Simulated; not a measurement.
Input:

Input:
```yaml
crystal:
  periodic: [false, false, false]
  atoms:
    - {symbol: K, position_ang: [-0.00000000, -0.00000000, -2.27610594]}
    - {symbol: I, position_ang: [0.00000000, 0.00000000, 0.81596251]}
basis:
  gaussian:
    orbitals: def2-TZVPP
magnetization: {spin_polarized: false}
correlation: {method: ccsd_t, electrons: outside_noble_gas}
```

### Question
Predict the final energy.

### Answer
-896.07268 Eh (CCSD(T)/def2-TZVPP). The basis has 83 functions.
